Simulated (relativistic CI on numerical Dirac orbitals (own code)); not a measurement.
## What each ingredient does to the levels of Cn110+

Base calculation: Dirac-Coulomb-Breit CI, KLI orbitals optimised for each configuration, model QED, unscaled Slater integrals.

Configuration list: 1s², 1s2s, 1s2p, 1s3s, 1s3p, 1s3d, 1s4s, 1s4p, 1s4d, 1s4f, 1s5s, 1s5p, 1s5d, 1s5f, 1s5g, 1s6s, 1s6p, 1s6d, 2s². Levels of other configurations are missing.

Variants: (1) one mean potential for all configurations. Shifts of the energy above 1s² ¹S0, in eV, for the lowest level and the first level of each name with at least 55 % of one term (blank where a level changes its place among those of its configuration and J or its character, or is not in the variant):

```csv
Level,Base,Δ(1)
1s² ¹S0,0,0
1s2s ³S1,154903,-4
1s2p ³P°1,154912,-5
1s2p ³P°0,155200,-6
1s2s ¹S0,155385,-1
1s2p ³P°2,167117,-4
1s2p ¹P°1,167193,-4
1s3p ³P°1,187526,-5
1s3s ³S1,187536,-4
1s3p ³P°0,187596,-5
1s3s ¹S0,187661,-4
1s3p ³P°2,191164,-4
1s3d ³D2,191166,-5
1s3d ³D1,191180,-5
```

At this charge energies of transitions that change n are usually good to better than 1 %, and those within a shell (Δn = 0) to a few per cent.

Ionisation energy from the two ground configurations alone: base 210913 eV.

LS names give the leading component of a level, which can be under half, so a name can repeat, a term be missing and a line seem to break the LS rules.

Timing: of two timed runs behind this, the shorter took 2.6 s of wall time and the longer 2.9 s, on one thread (processor not recorded).
